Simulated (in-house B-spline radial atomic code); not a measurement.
Atomic self-consistent-field run: Th+. Level of theory: Dirac-Hartree-Fock, average of configuration, Fermi nucleus of rms radius 5.7848 fm, speed of light scaled by 1.5; calculated with a B-spline radial code for spherical atoms.

Command:
```bash
python run_scf.py task.json out
```
Settings (nuclear radius in fm, mass in u):
```
Z                90
configuration    [Rn] 6d1 7s2
hamiltonian      dirac
method           hf
spin_polarised   False
nucleus          fermi
rms_radius       5.7848
atomic_mass      232.03805
speed_of_light   205.553998626
```

Output (hartree, bohr):
```
 radial grid: 80 intervals, B-splines of order 8, outer radius 60 bohr

 iter        energy (Eh)    residual
    1      -25183.502497    9.96e-01
    2      -25186.682553    1.51e-01
    3      -25187.533939    3.75e-02
    4      -25187.588096    1.52e-02
    5      -25187.596756    3.99e-03
    6      -25187.597593    1.31e-03
    7      -25187.597691    6.08e-04
    8      -25187.597711    1.16e-04
    9      -25187.597712    2.21e-05
   10      -25187.597712    3.69e-06
   11      -25187.597712    3.42e-07

 total energy                    -25187.59771
 kinetic                           27008.7897
 electron-nucleus                 -61401.4836
 electron-electron                  9205.0962

 orbital      occ     eigenvalue          <r>       <r^2>       <1/r>       r_max    small
 1s1/2      2.000     -3744.7682    0.0156917 0.000334852     99.3254     0.01005  4.98e-02
 2s1/2      2.000      -671.7421    0.0653652  0.00506112      24.109     0.05611  1.14e-02
 2p1/2      2.000      -647.6684    0.0544342  0.00364499     24.0828     0.04235  1.14e-02
 2p3/2      4.000      -601.0981    0.0585271  0.00415731      21.648     0.04586  1.07e-02
 3s1/2      2.000      -171.2046     0.165564   0.0313599     9.22272      0.1542  3.94e-03
 3p1/2      2.000      -159.8236     0.156773   0.0285572      9.1514      0.1441  3.91e-03
 3p3/2      4.000      -149.1522     0.164002   0.0311703     8.50785       0.151  3.71e-03
 3d3/2      4.000      -129.3624     0.142176   0.0236247     8.42017      0.1173  3.65e-03
 3d5/2      6.000      -126.7592     0.144498   0.0243486      8.2499      0.1193  3.59e-03
 4s1/2      2.000       -44.5797     0.356629    0.143263     4.07694      0.3396  1.40e-03
 4p1/2      2.000       -39.3685     0.356396    0.144129     3.98399      0.3366  1.36e-03
 4p3/2      4.000       -36.5926     0.370372    0.155548     3.76511      0.3498  1.29e-03
 4d3/2      4.000       -27.4789     0.368299    0.155982     3.59301      0.3384  1.19e-03
 4d5/2      6.000       -26.8594     0.372943    0.159842     3.53393      0.3427  1.17e-03
 5s1/2      2.000       -10.5398     0.750869    0.628346      1.8157      0.7095  4.20e-04
 5p1/2      2.000        -8.4632     0.785089    0.689965     1.71901      0.7333  3.84e-04
 5p3/2      4.000        -7.8290     0.814713     0.74294     1.63988      0.7606  3.62e-04
 4f5/2      6.000       -14.5120     0.364491    0.155502     3.26052       0.294  1.02e-03
 4f7/2      8.000       -14.3470     0.366842    0.157449     3.23718      0.2959  1.01e-03
 5d3/2      4.000        -4.3670     0.916746    0.951896     1.43056      0.8263  2.85e-04
 5d5/2      6.000        -4.2502     0.928624    0.976577     1.40871      0.8366  2.79e-04
 6s1/2      2.000        -2.1069      1.65998     3.06543    0.777723       1.526  9.85e-05
 6p1/2      2.000        -1.4246      1.84365     3.80362    0.696528       1.663  8.05e-05
 6p3/2      4.000        -1.3096      1.92417     4.14437     0.66337       1.731  7.40e-05
 6d3/2      0.400        -0.5246      2.68767     8.24166     0.47046       2.265  3.77e-05
 6d5/2      0.600        -0.5159      2.72841     8.48938     0.46258         2.3  3.65e-05
 7s1/2      2.000        -0.3916      4.15099     19.1937     0.29815       3.704  1.55e-05
```


For the Dirac Hamiltonian the kinetic term is c α·p + (β - 1)c².

Run time: the run behind this took 2.3 s (wall time) on one thread (processor not recorded).
